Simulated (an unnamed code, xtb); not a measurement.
A geometry optimisation of CHF2Sn with r2SCAN-D4/def2-SVP

The starting geometry of this gas-phase doublet has its atoms placed at random.

```json
{"atom": "C", "x (Å)": "-0.0139", "y (Å)": "0.1855", "z (Å)": "-1.9462"}
{"atom": "F", "x (Å)": "-0.1838", "y (Å)": "-0.7763", "z (Å)": "-0.8969"}
{"atom": "F", "x (Å)": "0.3366", "y (Å)": "0.3494", "z (Å)": "1.3609"}
{"atom": "Sn", "x (Å)": "-0.9910", "y (Å)": "1.2359", "z (Å)": "0.5834"}
{"atom": "H", "x (Å)": "0.3554", "y (Å)": "0.7827", "z (Å)": "-1.3041"}
```

Task: Guess where an optimisation with r2SCAN-D4/def2-SVP ends from this start.

Result: It ends as a structure given below by its coordinates. Distances that change by over a tenth: C1–H5 (0.95 → 1.11 Å), F3–Sn4 (1.78 → 1.96 Å). Contacts that close: C1–Sn4 (2.91 → 2.19 Å).

The energy falls by 3.96 eV over 17 steps:

```json
{"step": "1", "E − E(last) (eV)": "3.962"}
{"step": "3", "E − E(last) (eV)": "1.827"}
{"step": "5", "E − E(last) (eV)": "1.031"}
{"step": "6", "E − E(last) (eV)": "0.787"}
{"step": "8", "E − E(last) (eV)": "0.394"}
{"step": "10", "E − E(last) (eV)": "0.272"}
{"step": "12", "E − E(last) (eV)": "0.045"}
{"step": "13", "E − E(last) (eV)": "0.007"}
{"step": "15", "E − E(last) (eV)": "0.000"}
{"step": "17", "E − E(last) (eV)": "0.000"}
```

Final geometry (Å):

```yaml
atoms:
  - { symbol: C, position_ang: [0.0058, 0.3516, -1.1868] }
  - { symbol: F, position_ang: [0.4279, -0.8979, -1.0170] }
  - { symbol: F, position_ang: [-0.3186, 0.1134, 1.7597] }
  - { symbol: Sn, position_ang: [-0.6672, 1.5793, 0.4995] }
  - { symbol: H, position_ang: [0.0554, 0.6307, -2.2582] }
```

From the same start GFN2-xTB reaches the same bonding as this run.

From so rough a start the end depends on the optimiser's path, so another program may land elsewhere. No frequencies were run, so the end isn't proven a minimum. Open shells are spin-unrestricted. Atoms past krypton carry core potentials, without spin–orbit terms. Run with the unnamed code, 4.3 min on 1 thread of AMD EPYC (Zen 3) (shared host).
